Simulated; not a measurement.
Consider the redistribution: `C[SiH2][SiH2]O` + `C=N[SiH2]Br` → `C=N[SiH2][SiH2]O` + `C[SiH2]Br`.

Program: an electronic-structure code. Geometries: PBE0-D4/def2-TZVP. ΔE: electronic, gas phase. CCSD(T)/CBS is the MP2 limit (def2-TZVPP, def2-QZVPP) plus CCSD(T) − MP2 in def2-TZVPP, frozen cores. Functionals use def2-TZVPP. HSE06 is defined as in plane-wave codes. For Br outer-core shells are correlated without core-valence functions, which leaves a few kJ/mol of doubt a bond. Scalar relativity is left out up to krypton. One conformer a species, not always the lowest.

```csv
level,ΔE (kJ/mol),difference from CCSD(T)/CBS
LDA (SPW92),-11.2,-6.1
r2SCAN-D4,-6.5,-1.4
r2SCAN0-D4,-5.8,-0.7
HSE06-D4,-6.0,-0.9
CAM-B3LYP-D4,-6.4,-1.3
B2PLYP,-5.0,0.1
BHLYP,-4.4,0.7
CAM-B3LYP,-5.6,-0.5
HF/def2-SVP,-5.4,-0.3
MP2/def2-SVP,-8.5,-3.4
CCSD(T)/CBS,-5.1,0
```

Largest T1 diagnostic among the species: 0.013.

In def2-TZVPP, CCSD(T) changes the Hartree–Fock value by −3.2 kJ/mol (the triples alone add −0.6 kJ/mol) and MP2 changes it by −3.6 kJ/mol. Leaving LDA and LC-ωPBE aside and taking each functional with its dispersion term where it has one, the values, not all of them listed here, spread over 2.2 kJ/mol, from PBE-D4 to B2PLYP. LDA lies −5.0 kJ/mol from PBE without D4. At CCSD(T), def2-SVP lies −3.3 kJ/mol from the extrapolated value and def2-TZVPP +0.3 kJ/mol.

CCSD(T)/CBS has its own doubt, a few kJ/mol and more with outer-core shells, so smaller differences from it don't rank the levels.

Wall times of runs on species here (8 to 12 atoms): HSE06-D4/def2-TZVPP single point, 1.4 s on 2 threads; PBE0-D4/def2-TZVP vibrational analysis (4 runs), 42 s to 3 min each on 2 to 4 threads. They ran on Arm Neoverse V1 or Arm Neoverse V2 (where recorded). Some hosts were shared, so the times are rough. The program was a development build.
